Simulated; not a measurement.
Reaction (substitution at a C–B bond): `C[B](C)[GeH3]` + `BN[SiH2]C` → `BN(C)[SiH2]C` + `C[BH][GeH3]`

Isolated molecules relaxed with PBE0-D4/def2-TZVP; ΔE leaves out vibrations. CCSD(T)/CBS is the MP2 limit (def2-TZVPP, def2-QZVPP) plus CCSD(T) − MP2 in def2-TZVPP, frozen cores. This one scheme is used for every species. DFT in def2-TZVPP. For Ge outer-core shells are correlated without core-valence functions, which leaves a few kJ/mol of doubt a bond. Scalar relativity is left out up to krypton. Each species was taken in one conformer, which may not be the lowest.

`C[B](C)[GeH3]`:

Z-matrix (Å, degrees):
```
C
B 1 1.558
H 1 1.092 2 114.8
H 1 1.103 2 105.0 3 114.9
H 1 1.094 2 114.5 3 -128.6
C 2 1.559 1 121.3 3 145.9
Ge 2 2.080 1 120.1 3 -34.0
H 6 1.092 2 115.7 1 152.3
H 6 1.094 2 113.9 1 23.7
H 6 1.103 2 104.7 1 -91.6
H 7 1.542 2 114.3 1 2.6
H 7 1.544 2 110.9 1 123.7
H 7 1.544 2 111.1 1 -118.8
```

`BN[SiH2]C`:

```xyz
12

B    -0.455   -0.188   -2.148
N     0.453   -0.128   -1.088
Si    0.179   -0.650    0.559
C    -0.008    0.795    1.721
H    -0.139    0.225   -3.227
H    -1.543   -0.653   -1.955
H     1.360    0.271   -1.292
H     1.343   -1.474    0.989
H    -1.047   -1.484    0.544
H    -0.159    0.446    2.746
H     0.883    1.428    1.710
H    -0.866    1.410    1.439
```

`BN(C)[SiH2]C`:

```xyz
15

B     0.382   -0.122    2.060
N     0.001    0.319    0.793
C     0.319    1.663    0.325
Si   -0.878   -0.706   -0.330
C     0.153   -1.109   -1.831
H     0.984    0.620    2.786
H     0.102   -1.235    2.402
H     0.982    1.637   -0.546
H     0.820    2.221    1.117
H    -0.588    2.205    0.038
H    -1.274   -1.938    0.391
H    -2.094    0.040   -0.765
H    -0.416   -1.739   -2.520
H     1.060   -1.648   -1.547
H     0.445   -0.207   -2.373
```

`C[BH][GeH3]`:

Z-matrix (Å, degrees):
```
C
B 1 1.548
H 1 1.106 2 102.9
H 1 1.093 2 114.7 3 113.8
H 1 1.091 2 116.2 3 -115.3
Ge 2 2.066 1 123.5 3 93.8
H 2 1.200 1 119.3 3 -83.2
H 6 1.542 2 112.1 1 -127.5
H 6 1.544 2 109.4 1 114.7
H 6 1.542 2 113.8 1 -5.0
```

**Question.** Is it downhill or uphill in electronic energy at CCSD(T)/CBS, and by how much? (An estimate is asked.)

**Answer.** Computed: Uphill: ΔE = +20.5 kcal/mol.

**Question.** What do these levels give: CAM-B3LYP-D4, r2SCAN, PBE0, CCSD/def2-TZVPP, CCSD(T)/def2-TZVPP, HF/def2-QZVPP? (An estimate is asked.)

**Answer.** The program gave: CAM-B3LYP-D4 20.2, r2SCAN 21.7, PBE0 21.2, CCSD/def2-TZVPP 20.1, CCSD(T)/def2-TZVPP 19.9, HF/def2-QZVPP 19.9 kcal/mol.

Largest T1 diagnostic among the species: 0.012.

At CCSD(T), def2-SVP lies −2.1 kcal/mol from the extrapolated value and def2-TZVPP −0.5 kcal/mol. Leaving LDA and LC-ωPBE aside and taking each functional with its dispersion term where it has one, the values, not all of them listed here, spread over 2.4 kcal/mol, from BLYP-D4 to B97M-V.

Wall times of runs on species here (10 to 15 atoms): BLYP-D4/def2-TZVPP single point (4 runs), 1.6 to 3.6 s each on 2 to 4 threads; LC-wPBE/def2-TZVPP single point (2 runs), 2.8 to 4.2 s each on 2 to 4 threads; B3LYP-D4/def2-TZVPP single point (4 runs), 3.8 to 7.5 s each on 2 to 4 threads; CCSD(T)/def2-QZVPP single point, 17 s on one NVIDIA H100 GPU, with 2 threads; PBE0-D4/def2-TZVP relaxation (4 runs), 18 to 51 s each on 2 to 4 threads; PBE0-D4/def2-TZVP vibrational analysis (4 runs), 2.3 to 3.8 min each on 2 to 4 threads. The processor was Arm Neoverse V2 (where recorded). Some hosts and some GPUs were shared, so the times are rough. The program was a development build.
